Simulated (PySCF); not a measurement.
Ground-state electric properties of a mixed set of molecules.

All values: wB97X-D/def2-SVPD (PySCF) at GFN2-xTB geometries, gas phase, one conformer each. Core orbitals are frozen in the response; Δα² is half the sum of the squared differences of the principal polarisabilities.

(1) Rank by mean static polarisability, highest first.
A. `[SiH3]OCC1=NC=NO1`
B. `N[SiH2]Oc1cnco1`
C. `Cc1oc(C(F)(F)F)cp1`
D. `COc1nnc([SiH3])o1`

(2) Rank by HOMO–LUMO gap, lowest first.
A. `CC1=PC=C(C(F)(F)F)O1`
B. `Cc1cpc(C(F)(F)F)o1`
C. `N[SiH2]Oc1cnco1`
D. `[SiH3]OCc1ncno1`
E. `COc1nnc([SiH3])o1`

(3) Rank by HOMO energy, highest first.
A. `CC1=CP=C(C(F)(F)F)O1`
B. `COc1nnc([SiH3])o1`
C. `N[SiH2]Oc1cnco1`
D. `Cc1oc(C(F)(F)F)cp1`
E. `[SiH3]OCc1ncno1`

Answers

(1) C (12.89 Å³), D (12.13 Å³), B (11.63 Å³), A (11.35 Å³).

(2) B (9.05 eV), A (9.28 eV), C (9.99 eV), E (10.42 eV), D (11.04 eV).

(3) C (-8.28 eV), D (-8.91 eV), A (-9.06 eV), B (-9.28 eV), E (-10.35 eV).

All values together:

```
            SMILES     formula  μ (D)  HOMO (eV)  LUMO (eV)  α (Å³)  Δα (Å³)  electrons  α per electron (Å³)
   N[SiH2]Oc1cnco1  C3H6N2O2Si   3.46      -8.28       1.71   11.63     5.38         68                0.171
Cc1cpc(C(F)(F)F)o1    C5H4F3OP   4.23      -9.06      -0.01   12.77     5.63         84                0.152
 COc1nnc([SiH3])o1  C3H6N2O2Si   1.98      -9.28       1.14   12.13     7.19         68                0.178
   [SiH3]OCc1ncno1  C3H6N2O2Si   1.18     -10.35       0.68   11.35     4.18         68                0.167
Cc1oc(C(F)(F)F)cp1    C5H4F3OP   2.25      -8.91       0.37   12.89     5.68         84                0.153
```

Conformers: `[NH2:1][SiH2:2][O:3][c:4]1[cH:5][n:6][cH:7][o:8]1` with H–N1–Si2–O3 -32° and -175°, N1–Si2–O3–C4 -176°, Si2–O3–C4–C5 -178°; `[CH3:1][O:2][c:3]1[n:4][n:5][c:6]([SiH3:7])[o:8]1` with C1–O2–C3–N4 1°; `[SiH3:1][O:2][CH2:3][c:4]1[n:5][cH:6][n:7][o:8]1` with Si1–O2–C3–C4 50°, O2–C3–C4–N5 -48°.

Run times: 5 timed runs behind this (TDDFT wB97X-D/def2-SVPD; inputs of 14 atoms) took 80 s to 2.7 min of wall time each (median 2.1 min), on one thread of Arm Neoverse N1 (where recorded). Some hosts were shared, so the times are rough.
